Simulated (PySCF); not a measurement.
PySCF input file for C2H12OSi3, SMILES O[Si@@H]([SiH3])CC[SiH3], HF/def2-TZVP. Coordinates come from a PBE0-D3(BJ)/def2-SVP optimisation. The structure was generated by enumeration; whether it is a known compound was not checked. Other conformers were not sampled.

```python
import numpy as np
from pyscf import gto, scf, dft, lo
from pyscf.data import radii

mol = gto.M(
    atom='''
    O    -0.64122240    0.05821019   -1.57932760
    Si   -0.88475796    0.16871257    0.07609115
    Si   -2.65294896   -1.28923300    0.56008720
    C     0.65939611   -0.33298184    1.03904456
    C     1.85274967    0.62657295    0.95277177
    Si    2.58169845    0.91846343   -0.76574543
    H    -0.11333285    0.75548501   -1.98267796
    H    -1.24024172    1.57782252    0.46005859
    H    -2.94399983   -1.26133859    2.02928166
    H    -2.28518105   -2.69052248    0.18505103
    H    -3.89499565   -0.90270765   -0.17659631
    H     0.35327241   -0.46226230    2.09368051
    H     0.94394736   -1.34010551    0.68549176
    H     2.68443533    0.26289356    1.58251442
    H     1.58424121    1.61637980    1.36289347
    H     1.65094603    1.73276036   -1.61705634
    H     3.85933022    1.68539049   -0.65358900
    H     2.84260154   -0.37222528   -1.47138975
    ''',
    basis='def2-TZVP',
    charge=0,
    spin=0,
    max_memory=1600,
    verbose=4,
)
mf = scf.RHF(mol).density_fit(auxbasis='def2-universal-jkfit')
mf.conv_tol = 1e-10
mf.max_cycle = 100
mf.kernel()
mf.analyze()

# [left out here: the lines that compute and print the populations, bond orders and multipoles]
```

Program output:

```
PySCF version 2.14.0

[INPUT] verbose = 4
[INPUT] num. atoms = 18
[INPUT] num. electrons = 74
[INPUT] charge = 0
[INPUT] spin (= nelec alpha-beta = 2S) = 0
[INPUT] symmetry False subgroup None
[INPUT] Mole.unit = angstrom
[INPUT] Symbol           X                Y                Z      unit          X                Y                Z       unit  Magmom
[INPUT]  1 O     -0.641222400000   0.058210190000  -1.579327600000 AA   -1.211734720936   0.110001316759  -2.984496624967 Bohr   0.0
[INPUT]  2 Si    -0.884757960000   0.168712570000   0.076091150000 AA   -1.671950230929   0.318820551072   0.143791434003 Bohr   0.0
[INPUT]  3 Si    -2.652948960000  -1.289233000000   0.560087200000 AA   -5.013346956850  -2.436297280751   1.058411413874 Bohr   0.0
[INPUT]  4 C      0.659396110000  -0.332981840000   1.039044560000 AA    1.246078055504  -0.629244482054   1.963509649619 Bohr   0.0
[INPUT]  5 C      1.852749670000   0.626572950000   0.952771770000 AA    3.501189453678   1.184051272561   1.800477704517 Bohr   0.0
[INPUT]  6 Si     2.581698450000   0.918463430000  -0.765745430000 AA    4.878703006714   1.735644338129  -1.447049143837 Bohr   0.0
[INPUT]  7 H     -0.113332850000   0.755485010000  -1.982677960000 AA   -0.214168047416   1.427659760114  -3.746718337611 Bohr   0.0
[INPUT]  8 H     -1.240241720000   1.577822520000   0.460058590000 AA   -2.343717179060   2.981652435971   0.869384736354 Bohr   0.0
[INPUT]  9 H     -2.943999830000  -1.261338590000   2.029281660000 AA   -5.563353389466  -2.383584485445   3.834786567003 Bohr   0.0
[INPUT] 10 H     -2.285181050000  -2.690522480000   0.185051030000 AA   -4.318366329546  -5.084350619186   0.349695765769 Bohr   0.0
[INPUT] 11 H     -3.894995650000  -0.902707650000  -0.176596310000 AA   -7.360475034872  -1.705870229050  -0.333718660509 Bohr   0.0
[INPUT] 12 H      0.353272410000  -0.462262300000   2.093680510000 AA    0.667588102265  -0.873549144712   3.956482756240 Bohr   0.0
[...]
pop of  1 Si 3pz          0.45242
pop of  1 Si 4px          0.00740
pop of  1 Si 4py          0.00700
pop of  1 Si 4pz          0.00777
pop of  1 Si 5px          0.00064
pop of  1 Si 5py          0.00028
pop of  1 Si 5pz          0.00172
pop of  1 Si 6px          0.00001
pop of  1 Si 6py          0.00001
pop of  1 Si 6pz          0.00003
pop of  1 Si 3dxy         0.01349
pop of  1 Si 3dyz         0.01002
pop of  1 Si 3dz^2        0.01257
pop of  1 Si 3dxz         0.01355
pop of  1 Si 3dx2-y2      0.00657
pop of  1 Si 4dxy         0.00149
pop of  1 Si 4dyz         0.00112
pop of  1 Si 4dz^2        0.00366
pop of  1 Si 4dxz         0.00227
pop of  1 Si 4dx2-y2      0.00253
pop of  1 Si 4f-3         0.00106
pop of  1 Si 4f-2         0.00040
pop of  1 Si 4f-1         0.00055
pop of  1 Si 4f+0         0.00139
pop of  1 Si 4f+1         0.00132
pop of  1 Si 4f+2         0.00020
pop of  1 Si 4f+3         0.00054
pop of  2 Si 1s           2.00000
pop of  2 Si 2s           1.99992
pop of  2 Si 3s           1.07479
pop of  2 Si 4s           0.00226
pop of  2 Si 5s           0.00012
pop of  2 Si 2px          1.99999
pop of  2 Si 2py          1.99999
pop of  2 Si 2pz          1.99999
pop of  2 Si 3px          0.86190
pop of  2 Si 3py          0.84232
pop of  2 Si 3pz          0.79710
pop of  2 Si 4px          0.00839
pop of  2 Si 4py          0.00871
pop of  2 Si 4pz          0.00847
pop of  2 Si 5px          0.00020
pop of  2 Si 5py          0.00023
pop of  2 Si 5pz          0.00021
pop of  2 Si 6px          0.00002
pop of  2 Si 6py          0.00001
pop of  2 Si 6pz          0.00000
pop of  2 Si 3dxy         0.01476
pop of  2 Si 3dyz         0.00392
pop of  2 Si 3dz^2        0.01424
pop of  2 Si 3dxz         0.00657
pop of  2 Si 3dx2-y2      0.00543
pop of  2 Si 4dxy         0.00072
pop of  2 Si 4dyz         0.00055
pop of  2 Si 4dz^2        0.00178
pop of  2 Si 4dxz         0.00161
pop of  2 Si 4dx2-y2      0.00235
pop of  2 Si 4f-3         0.00101
pop of  2 Si 4f-2         0.00013
pop of  2 Si 4f-1         0.00009
pop of  2 Si 4f+0         0.00127
pop of  2 Si 4f+1         0.00049
pop of  2 Si 4f+2         0.00015
pop of  2 Si 4f+3         0.00062
pop of  3 C 1s            1.99999
pop of  3 C 2s            1.05757
pop of  3 C 3s            0.00137
pop of  3 C 4s            0.00303
pop of  3 C 5s            0.00020
pop of  3 C 2px           1.13292
pop of  3 C 2py           1.08166
pop of  3 C 2pz           1.13458
pop of  3 C 3px           0.00234
pop of  3 C 3py           0.00177
pop of  3 C 3pz           0.00167
pop of  3 C 4px           0.00153
pop of  3 C 4py           0.00063
pop of  3 C 4pz           0.00103
pop of  3 C 3dxy          0.00160
pop of  3 C 3dyz          0.00122
pop of  3 C 3dz^2         0.00131
pop of  3 C 3dxz          0.00233
pop of  3 C 3dx2-y2       0.00160
pop of  3 C 4dxy          0.00041
pop of  3 C 4dyz          0.00019
pop of  3 C 4dz^2         0.00063
pop of  3 C 4dxz          0.00022
pop of  3 C 4dx2-y2       0.00047
pop of  3 C 4f-3          0.00049
pop of  3 C 4f-2          0.00018
pop of  3 C 4f-1          0.00005
pop of  3 C 4f+0          0.00077
pop of  3 C 4f+1          0.00039
pop of  3 C 4f+2          0.00009
pop of  3 C 4f+3          0.00039
pop of  4 C 1s            1.99999
pop of  4 C 2s            1.05279
pop of  4 C 3s            0.00130
pop of  4 C 4s            0.00294
pop of  4 C 5s            0.00019
pop of  4 C 2px           1.06522
pop of  4 C 2py           1.07018
pop of  4 C 2pz           1.20010
pop of  4 C 3px           0.00148
pop of  4 C 3py           0.00161
pop of  4 C 3pz           0.00182
pop of  4 C 4px           0.00080
pop of  4 C 4py           0.00054
pop of  4 C 4pz           0.00162
pop of  4 C 3dxy          0.00165
pop of  4 C 3dyz          0.00053
pop of  4 C 3dz^2         0.00243
pop of  4 C 3dxz          0.00153
pop of  4 C 3dx2-y2       0.00169
pop of  4 C 4dxy          0.00027
pop of  4 C 4dyz          0.00045
pop of  4 C 4dz^2         0.00023
pop of  4 C 4dxz          0.00053
pop of  4 C 4dx2-y2       0.00021
pop of  4 C 4f-3          0.00053
pop of  4 C 4f-2          0.00034
pop of  4 C 4f-1          0.00004
pop of  4 C 4f+0          0.00051
pop of  4 C 4f+1          0.00051
pop of  4 C 4f+2          0.00013
pop of  4 C 4f+3          0.00027
pop of  5 Si 1s           2.00000
pop of  5 Si 2s           1.99991
pop of  5 Si 3s           1.02037
pop of  5 Si 4s           0.00261
pop of  5 Si 5s           0.00005
pop of  5 Si 2px          1.99999
pop of  5 Si 2py          1.99999
pop of  5 Si 2pz          1.99999
pop of  5 Si 3px          0.76727
pop of  5 Si 3py          0.78050
pop of  5 Si 3pz          0.69567
pop of  5 Si 4px          0.00683
pop of  5 Si 4py          0.00845
pop of  5 Si 4pz          0.00893
pop of  5 Si 5px          0.00052
pop of  5 Si 5py          0.00033
pop of  5 Si 5pz          0.00068
pop of  5 Si 6px          0.00000
pop of  5 Si 6py          0.00000
pop of  5 Si 6pz          0.00000
pop of  5 Si 3dxy         0.01020
pop of  5 Si 3dyz         0.00802
pop of  5 Si 3dz^2        0.00649
pop of  5 Si 3dxz         0.00838
pop of  5 Si 3dx2-y2      0.00637
pop of  5 Si 4dxy         0.00196
pop of  5 Si 4dyz         0.00216
pop of  5 Si 4dz^2        0.00164
pop of  5 Si 4dxz         0.00143
pop of  5 Si 4dx2-y2      0.00126
pop of  5 Si 4f-3         0.00057
pop of  5 Si 4f-2         0.00050
pop of  5 Si 4f-1         0.00015
pop of  5 Si 4f+0         0.00044
pop of  5 Si 4f+1         0.00052
pop of  5 Si 4f+2         0.00028
pop of  5 Si 4f+3         0.00013
pop of  6 H 1s            0.63142
pop of  6 H 2s            0.00685
pop of  6 H 3s            0.00524
pop of  6 H 2px           0.00145
pop of  6 H 2py           0.00128
pop of  6 H 2pz           0.00135
pop of  7 H 1s            1.15986
pop of  7 H 2s            0.00269
pop of  7 H 3s            0.00142
pop of  7 H 2px           0.00036
pop of  7 H 2py           0.00456
pop of  7 H 2pz           0.00042
pop of  8 H 1s            1.12108
pop of  8 H 2s            0.00244
pop of  8 H 3s            0.00101
pop of  8 H 2px           0.00029
pop of  8 H 2py           0.00006
pop of  8 H 2pz           0.00461
pop of  9 H 1s            1.11382
pop of  9 H 2s            0.00274
pop of  9 H 3s            0.00086
pop of  9 H 2px           0.00031
pop of  9 H 2py           0.00423
pop of  9 H 2pz           0.00038
pop of  10 H 1s           1.11026
pop of  10 H 2s           0.00280
pop of  10 H 3s           0.00078
pop of  10 H 2px          0.00336
pop of  10 H 2py          0.00035
pop of  10 H 2pz          0.00121
pop of  11 H 1s           0.89619
pop of  11 H 2s           0.00389
pop of  11 H 3s           0.00172
pop of  11 H 2px          0.00012
pop of  11 H 2py          0.00007
pop of  11 H 2pz          0.00113
pop of  12 H 1s           0.89737
pop of  12 H 2s           0.00402
pop of  12 H 3s           0.00180
pop of  12 H 2px          0.00014
pop of  12 H 2py          0.00104
pop of  12 H 2pz          0.00013
pop of  13 H 1s           0.89447
pop of  13 H 2s           0.00410
pop of  13 H 3s           0.00178
pop of  13 H 2px          0.00057
pop of  13 H 2py          0.00016
pop of  13 H 2pz          0.00054
pop of  14 H 1s           0.89712
pop of  14 H 2s           0.00390
pop of  14 H 3s           0.00175
pop of  14 H 2px          0.00008
pop of  14 H 2py          0.00090
pop of  14 H 2pz          0.00034
pop of  15 H 1s           1.15837
pop of  15 H 2s           0.00202
pop of  15 H 3s           0.00139
pop of  15 H 2px          0.00154
pop of  15 H 2py          0.00177
pop of  15 H 2pz          0.00160
pop of  16 H 1s           1.12864
pop of  16 H 2s           0.00283
pop of  16 H 3s           0.00085
pop of  16 H 2px          0.00365
pop of  16 H 2py          0.00136
pop of  16 H 2pz          0.00010
pop of  17 H 1s           1.12846
pop of  17 H 2s           0.00278
pop of  17 H 3s           0.00095
pop of  17 H 2px          0.00024
pop of  17 H 2py          0.00390
pop of  17 H 2pz          0.00119
 [note: PySCF takes these on meta-Lowdin orbitals]
 ** Mulliken atomic charges  **
charge of    0O =     -0.81671
charge of    1Si =      0.90716
charge of    2Si =      0.33967
charge of    3C =     -0.43263
charge of    4C =     -0.41242
charge of    5Si =      0.65737
charge of    6H =      0.35240
charge of    7H =     -0.16930
charge of    8H =     -0.12948
charge of    9H =     -0.12234
charge of   10H =     -0.11877
charge of   11H =      0.09689
charge of   12H =      0.09550
charge of   13H =      0.09838
charge of   14H =      0.09590
charge of   15H =     -0.16668
charge of   16H =     -0.13744
charge of   17H =     -0.13751
Dipole moment(X, Y, Z, Debye):  1.32668,  0.88824,  1.14225
Mulliken charges [-0.6576  0.5592  0.1182 -0.3626 -0.3581  0.3051  0.3444 -0.0767 -0.0547
 -0.0464 -0.0452  0.1153  0.1195  0.1198  0.1177 -0.0996 -0.0549 -0.0434] spin [0. 0. 0. 0. 0. 0. 0. 0. 0. 0. 0. 0. 0. 0. 0. 0. 0. 0.]
lowdin charges [-0.1811  0.1396  0.201  -0.3972 -0.4163  0.3192  0.1681 -0.053  -0.0544
 -0.0513 -0.0509  0.1353  0.1386  0.1343  0.1364 -0.0635 -0.0539 -0.0509] spin [0. 0. 0. 0. 0. 0. 0. 0. 0. 0. 0. 0. 0. 0. 0. 0. 0. 0.]
meta_lowdin charges [-0.8167  0.9072  0.3397 -0.4326 -0.4124  0.6574  0.3524 -0.1693 -0.1295
 -0.1223 -0.1188  0.0969  0.0955  0.0984  0.0959 -0.1667 -0.1374 -0.1375] spin [0. 0. 0. 0. 0. 0. 0. 0. 0. 0. 0. 0. 0. 0. 0. 0. 0. 0.]
IAO charges [-0.8587  1.0181  0.4449 -0.541  -0.5216  0.8132  0.3691 -0.2051 -0.1646
 -0.156  -0.1519  0.1246  0.1236  0.1263  0.1238 -0.2025 -0.1702 -0.172 ] spin [0. 0. 0. 0. 0. 0. 0. 0. 0. 0. 0. 0. 0. 0. 0. 0. 0. 0.]
bond order O1-Si2: Mayer 1.036, Wiberg (Lowdin) 1.570
bond order Si2-Si3: Mayer 0.973, Wiberg (Lowdin) 1.064
bond order Si2-C4: Mayer 0.954, Wiberg (Lowdin) 1.100
bond order Si2-C5: Mayer 0.016, Wiberg (Lowdin) 0.145
bond order C4-C5: Mayer 0.955, Wiberg (Lowdin) 1.274
bond order C4-Si6: Mayer 0.010, Wiberg (Lowdin) 0.144
bond order C5-Si6: Mayer 0.974, Wiberg (Lowdin) 1.150
bond order O1-H7: Mayer 0.861, Wiberg (Lowdin) 1.020
bond order Si2-H7: Mayer 0.026, Wiberg (Lowdin) 0.102
bond order Si2-H8: Mayer 0.956, Wiberg (Lowdin) 0.907
bond order Si3-H9: Mayer 0.959, Wiberg (Lowdin) 0.963
bond order Si3-H10: Mayer 0.960, Wiberg (Lowdin) 0.963
bond order Si3-H11: Mayer 0.969, Wiberg (Lowdin) 0.965
bond order C4-H12: Mayer 0.960, Wiberg (Lowdin) 0.846
bond order C4-H13: Mayer 0.959, Wiberg (Lowdin) 0.847
bond order C5-H14: Mayer 0.964, Wiberg (Lowdin) 0.848
bond order C5-H15: Mayer 0.962, Wiberg (Lowdin) 0.849
bond order Si6-H16: Mayer 0.956, Wiberg (Lowdin) 0.937
bond order Si6-H17: Mayer 0.980, Wiberg (Lowdin) 0.954
bond order Si6-H18: Mayer 0.975, Wiberg (Lowdin) 0.958
dipole / D [1.3267 0.8882 1.1422] traceless quadrupole (Buckingham) / D A [[-2.2135 -2.0159  0.5374]
 [-2.0159  1.2031 -2.4992]
 [ 0.5374 -2.4992  1.0104]]
ESP charges [-0.7019  0.651   0.1067 -0.3289 -0.1896  0.3593  0.4098 -0.166  -0.0833
 -0.0513 -0.0491  0.082   0.1129  0.0846  0.0778 -0.116  -0.108  -0.0898]
```

The run converged.

Cost: roughly 7 core-seconds.
